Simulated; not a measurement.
Stepwise reaction of `ClC[SiH2]CCl` with methanol, as a gas-phase model of exchange steps in deposition or etching. ΔE in kJ/mol; ΔG adds harmonic PBE0-D4 terms to CCSD(T)/CBS, at 1 bar.

Computed with an electronic-structure code on PBE0-D4/def2-TZVP structures; ΔE is electronic, products minus reactants. CBS: MP2 limit from def2 TZ/QZ plus the TZ coupled-cluster correction, frozen cores. This one scheme is used for every species. Functionals use def2-TZVPP. B3LYP here is the variant with VWN-RPA as its local correlation; programs differ in this. Each species was taken in one conformer, which may not be the lowest.

```json
{"step": "2", "reaction": "`CO[SiH2]CCl` + CH₃OH → `CO[SiH2]OC` + `CCl`", "PBE-D4": "-106.0", "B3LYP-D4": "-117.6", "ωB97M-V": "-115.5", "CCSD(T)/CBS": "-115.6", "ΔG(600 K)": "-109.9"}
```

Task: Give the row of step 1, `ClC[SiH2]CCl` + CH₃OH → `CO[SiH2]CCl` + `CCl`. (Best estimate.)

Result: the program gave:
```
step                                        reaction  PBE-D4  B3LYP-D4  ωB97M-V  CCSD(T)/CBS  ΔG(600 K)
   1  `ClC[SiH2]CCl` + CH₃OH → `CO[SiH2]CCl` + `CCl`   -88.2    -102.0    -98.4        -98.5      -98.2
```

Task: By hand: ΔE of the 2 steps together at CCSD(T)/CBS.

Result: (-98.5) + (-115.6) = -214.1 kJ/mol, or -107.0 kJ/mol a step.

In ΔE each step is lower than the one before. All are downhill at CCSD(T)/CBS. ΔG lies between -109.9 and -98.2 kJ/mol a step. PBE-D4 differs from CCSD(T)/CBS by 9.6 to 10.3 kJ/mol a step. Only this route is followed, and other bonds may react first. Isolated molecules leave out the surface, adducts and barriers. Largest T1 diagnostic: 0.011.

Wall times of runs on species here (5 to 13 atoms): PBE-D4/def2-TZVPP single point (5 runs), 1.4 to 4.9 s each; B3LYP-D4/def2-TZVPP single point (5 runs), 1.6 to 8 s each; PBE0-D4/def2-TZVP relaxation (5 runs), 6 to 53 s each; PBE0-D4/def2-TZVP vibrational analysis (5 runs), 16 s to 3.5 min each. They ran on 2 to 4 threads of Arm Neoverse V2 or Intel Xeon Platinum 8259CL (where recorded). Some hosts were shared with other jobs. The program was a development build.
